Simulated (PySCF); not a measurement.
ClGe2H7Si.
Geometry (GFN2-xTB, Å), atoms numbered from 1 in this order:
```xyz
11
ClGe2H7Si angstrom
Si    -2.096   -0.448    0.283
Ge    -0.096    0.800   -0.029
Cl    -0.243    2.047   -1.755
Ge     2.057   -0.304   -0.153
H     -1.991   -1.193    1.538
H     -3.251    0.446    0.345
H     -2.266   -1.397   -0.819
H      0.083    1.846    1.101
H      2.394   -1.097    1.080
H      2.178   -1.305   -1.269
H      3.236    0.608   -0.346
```

The closed-shell SCF was solved with PySCF and density fitting under several settings on one GFN2-xTB geometry (grid level 2 and gas phase unless stated).

```json
{"settings": "PBE0/aug-cc-pVDZ, IEF-PCM benzene", "basis functions": "189", "SCF cycles": "10", "E (Eh)": "-4907.0886", "HOMO (eV)": "-7.88", "LUMO (eV)": "-0.86", "dipole (D)": "2.37"}
{"settings": "PBE0/Sadlej pVTZ", "basis functions": "255", "SCF cycles": "11", "E (Eh)": "-4907.0813", "HOMO (eV)": "-7.95", "LUMO (eV)": "-0.93", "dipole (D)": "2.01"}
{"settings": "OPBE/STO-3G, IEF-PCM chloroform", "basis functions": "61", "SCF cycles": "11", "E (Eh)": "-4853.2030", "HOMO (eV)": "-3.39", "LUMO (eV)": "2.53", "dipole (D)": "3.27"}
```

Q: Estimate the rows for these settings: (1) HSE06/pcSseg-1, grid level 1; (2) PBE0/6-311G**, IEF-PCM cyclohexane, grid level 1, start guess atom.

A: 
```
                                                          settings  basis functions  SCF cycles      E (Eh)  HOMO (eV)  LUMO (eV)  dipole (D)
                                      HSE06/pcSseg-1, grid level 1              165          10  -4906.6942      -7.65      -1.24        2.11
PBE0/6-311G**, IEF-PCM cyclohexane, grid level 1, start guess atom              182           9  -4907.0856      -7.93      -0.81        2.51
```

Q: Over all rows, what range does the HOMO–LUMO gap span?

A: From 5.92 eV (OPBE/STO-3G, IEF-PCM chloroform) to 7.12 eV (PBE0/6-311G**, IEF-PCM cyclohexane, grid level 1, start guess atom). The functional of the narrowest has no exact exchange, that of the widest 25 % exact exchange.

Whole jobs, the steps after the SCF included, on an Intel Xeon 6975P-C with one thread, no GPU (shared host):

```
                                                          settings                                                 work after the SCF  wall time  peak memory
                                 PBE0/aug-cc-pVDZ, IEF-PCM benzene  3 singlets by full TDDFT, 2 Tamm–Dancoff triplets, polarisability       16 s     0.85 GiB
                                                  PBE0/Sadlej pVTZ                            shieldings, charges and field gradients       32 s      1.1 GiB
                                   OPBE/STO-3G, IEF-PCM chloroform                                                         shieldings      3.5 s     0.52 GiB
                                      HSE06/pcSseg-1, grid level 1                                                         shieldings       21 s     0.94 GiB
PBE0/6-311G**, IEF-PCM cyclohexane, grid level 1, start guess atom                                                         shieldings       12 s     0.94 GiB
```

Cycle counts include a coarse-grid stage where the run had one. All basis functions are spherical, in the Pople sets too. The species at its GFN2-xTB geometry.
